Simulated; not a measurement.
Basis sets compared for cis-WO2(acac)2 (C₁₀H₁₄O₆W). The state is a singlet with charge 0. Geometry PBE-D4/def2-SVP. The program on 2 threads of AMD EPYC 7R13 on a shared host and a share (18 GiB) of an NVIDIA H100 80GB HBM3; times are rough, and most runs start from earlier orbitals.

Cartesian coordinates in Å:
```
W -1.374 0.148 -1.372
O -2.619 -0.995 -1.749
O -1.616 1.453 -2.483
O -0.546 -1.224 0.190
C 0.448 -2.014 0.183
C 0.716 -2.778 1.457
C 1.285 -2.208 -0.954
C 1.084 -1.563 -2.177
C 1.971 -1.826 -3.361
O 0.139 -0.698 -2.409
H 1.633 -3.392 1.410
H 0.786 -2.063 2.302
H -0.153 -3.435 1.670
H 2.122 -2.914 -0.876
H 2.760 -2.567 -3.143
H 2.434 -0.872 -3.689
H 1.350 -2.182 -4.210
O -2.321 0.932 0.230
C -2.003 1.663 1.259
C -3.156 1.957 2.175
C -0.719 2.148 1.520
C 0.396 1.921 0.661
C 1.743 2.510 1.001
O 0.324 1.244 -0.411
H -2.864 2.582 3.038
H -3.958 2.466 1.601
H -3.588 1.001 2.537
H -0.570 2.749 2.426
H 1.760 3.019 1.982
H 2.028 3.234 0.210
H 2.507 1.706 0.983
```

In the def2 sets W takes a core potential; there is no spin–orbit coupling. Single mean-field runs in def2-TZVP are fitted with def2-universal-jkfit.

```
           level  functions  energy (Eh)  HOMO (eV)  LUMO (eV)  wall time
 PBE-D4/def2-SVP        326    -906.6826      -5.93      -2.85      8.5 s
PBE0-D4/def2-SVP        326    -906.6216      -7.17      -2.07       14 s
```

(1) Estimate the rows for PBE-D4/def2-TZVP (with forces), PBE0-D4/def2-TZVP (with forces).

## Answers

(1) 
```json
{"level": "PBE-D4/def2-TZVP (with forces)", "functions": "620", "energy (Eh)": "-907.6390", "HOMO (eV)": "-5.98", "LUMO (eV)": "-2.93", "wall time": "18 s"}
{"level": "PBE0-D4/def2-TZVP (with forces)", "functions": "620", "energy (Eh)": "-907.5757", "HOMO (eV)": "-7.18", "LUMO (eV)": "-2.10", "wall time": "15 s"}
```
